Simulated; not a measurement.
Task: Valence configurations of neutral copernicium (all share [Rn]). Calculated with a radial shooting solver on a logarithmic mesh with Libxc functionals: scalar-relativistic Kohn-Sham, r2SCAN, spin-polarised, spherical densities, finite nucleus; open shells are filled with parallel spins first (spin-orbit coupling, left out, can overturn this in heavy ions); meta-GGA in the generalised Kohn-Sham scheme; Fermi nuclear charge, rms radius 6.07 fm (estimated from 0.836 A^(1/3) + 0.57 fm). Order these by energy: 5f14 6d10 7s2; 5f14 6d9 7s2 7p1; 5f13 6d9 7s2 7p2; 5f14 6d10 7p2; 5f13 6d8 7s2 7p3; 5f13 6d10 7s2 7p1; 5f14 6d8 7s2 7p2; 5f14 6d9.5 7s2 7p0.5; 5f12 6d10 7s2 7p2; 5f13.5 6d9.5 7s2 7p1.

Result: From the lowest, in eV above it: 5f14 6d10 7s2 0.000; 5f14 6d9.5 7s2 7p0.5 4.133; 5f14 6d9 7s2 7p1 8.604; 5f14 6d8 7s2 7p2 18.436; 5f14 6d10 7p2 18.613; 5f13.5 6d9.5 7s2 7p1 42.519; 5f13 6d10 7s2 7p1 77.585; 5f13 6d9 7s2 7p2 88.962; 5f13 6d8 7s2 7p3 101.65; 5f12 6d10 7s2 7p2 164.05. A standard periodic table (an extrapolation for this element) lists [Rn] 5f14 6d10 7s2 as the ground configuration; this level of theory agrees among the configurations tried. The energies are those of spherical high-spin densities, not of single terms.

Run times: 10 timed runs behind this took 0.32 to 0.36 s of wall time each (median 0.34 s), on one thread (processor not recorded).
